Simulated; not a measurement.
Results of a calculation; reference values are marked as such.
Ag3+, configuration [Kr] 4d7 5d1 (not the ground configuration). Code: a radial shooting solver on a logarithmic mesh with Libxc functionals. Model: Dirac Kohn-Sham, PBE, spin-unpolarised, spherical densities, finite nucleus; open shells fill j = l - 1/2 first; Fermi nuclear charge, rms radius 4.5454 fm.

Unscreened Slater integrals over Kohn-Sham orbitals (hartree). Large and small components are both included. Empty in this configuration: 5s1/2.

integral,value
"F0(5d3/2,5d3/2)",0.25120
"F2(5d3/2,5d3/2)",0.13626
"F0(5d3/2,4d5/2)",0.32128
"F2(5d3/2,4d5/2)",0.070991
"G2(5d3/2,4d5/2)",0.022378
"G4(5d3/2,4d5/2)",0.018070
"F0(5d3/2,4d3/2)",0.32162
"F2(5d3/2,4d3/2)",0.070407
"G0(5d3/2,4d3/2)",0.018852
"G2(5d3/2,4d3/2)",0.022384
"F0(5d3/2,4p3/2)",0.32773
"F2(5d3/2,4p3/2)",0.059848
"G1(5d3/2,4p3/2)",0.028276
"G3(5d3/2,4p3/2)",0.020822
"F0(5d3/2,5s1/2)",0.29444
"G2(5d3/2,5s1/2)",0.088040
"F0(4d5/2,4d5/2)",0.74642
"F2(4d5/2,4d5/2)",0.37755
"F4(4d5/2,4d5/2)",0.24900
"F0(4d5/2,4d3/2)",0.75002
"F2(4d5/2,4d3/2)",0.37929
"G2(4d5/2,4d3/2)",0.37908
"G4(4d5/2,4d3/2)",0.25003
"F0(4d5/2,4p3/2)",0.81675
"F2(4d5/2,4p3/2)",0.41079
"G1(4d5/2,4p3/2)",0.52000
"G3(4d5/2,4p3/2)",0.32006
"F0(4d5/2,5s1/2)",0.48102
"G2(4d5/2,5s1/2)",0.076771
"F0(4d3/2,4d3/2)",0.75369
"F2(4d3/2,4d3/2)",0.38113
"F0(4d3/2,4p3/2)",0.82154
"F2(4d3/2,4p3/2)",0.41418
"G1(4d3/2,4p3/2)",0.52512
"G3(4d3/2,4p3/2)",0.32335
"F0(4d3/2,5s1/2)",0.48182
"G2(4d3/2,5s1/2)",0.074886
"F0(4p3/2,4p3/2)",0.91143
"F2(4p3/2,4p3/2)",0.47933
"F0(4p3/2,5s1/2)",0.49598
"G1(4p3/2,5s1/2)",0.038610
"F0(5s1/2,5s1/2)",0.40025

Timing: the calculation behind this needed 0.31 s (wall time) on one thread (processor not recorded).
